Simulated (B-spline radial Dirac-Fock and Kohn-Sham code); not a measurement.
# Magnetic form factor of the 4d shell of Db⁶⁰⁺

System: Db⁶⁰⁺, 1s2 2s2 2p6 3s2 3p6 3d10 4s2 4p6 4d9 (predicted ground configuration).

The run's input, task.json:

```json
{"items": [{
  "Z": 105,
  "q": 60,
  "cfg": [[1, 0, 2], [2, 0, 2], [2, 1, 6], [3, 0, 2], [3, 1, 6], [3, 2, 10], [4, 0, 2], [4, 1, 6], [4, 2, 9]],
  "A": 268,
  "rrms": 5.9599,
  "do": ["scatter"],
  "s": [0.0, 0.09, 0.11, 0.13, 0.16, 0.19, 0.23, 0.29, 0.35, 0.42, 0.51, 0.62, 0.76, 0.92, 1.12, 1.36, 1.65, 2.0, 2.43, 2.95, 3.59, 4.36, 5.29],
  "pz": [0, 0.1, 0.14, 0.21, 0.3, 0.44, 0.63, 0.91, 1.3, 1.9, 2.7, 4.0, 5.7, 8.2, 12.0, 17.0, 25.0, 36.0, 52.0, 75.0, 110.0],
  "hv_scatter": [1000, 2000, 5000, 8047.8, 17479.3, 30000, 100000, 500000]
}]}
```

Command: `python xray_run.py task.json out`

Calculated with a B-spline atomic structure program, using Dirac-Fock densities. ⟨j_K⟩ is the integral of the 4d radial density with the spherical Bessel function j_K(4πsr), s = sin θ/λ.

```tsv
s (Å⁻¹)	⟨j0⟩	⟨j2⟩	⟨j4⟩
0	1.0000	0.0000	0.0000
0.09	0.9953	0.0019	0.0000
0.11	0.9930	0.0028	0.0000
0.13	0.9903	0.0039	0.0000
0.16	0.9853	0.0059	0.0000
0.19	0.9793	0.0083	0.0000
0.23	0.9698	0.0120	0.0001
0.29	0.9523	0.0189	0.0001
0.35	0.9312	0.0271	0.0003
0.42	0.9023	0.0383	0.0006
0.51	0.8590	0.0548	0.0012
0.62	0.7979	0.0774	0.0025
0.76	0.7105	0.1085	0.0052
0.92	0.6025	0.1443	0.0104
1.12	0.4653	0.1845	0.0202
1.36	0.3122	0.2194	0.0370
```

Radial moments of the shell: ⟨r²⟩ = 0.07856, ⟨r⁴⟩ = 0.009032, ⟨r⁶⟩ = 0.001361 in powers of bohr.
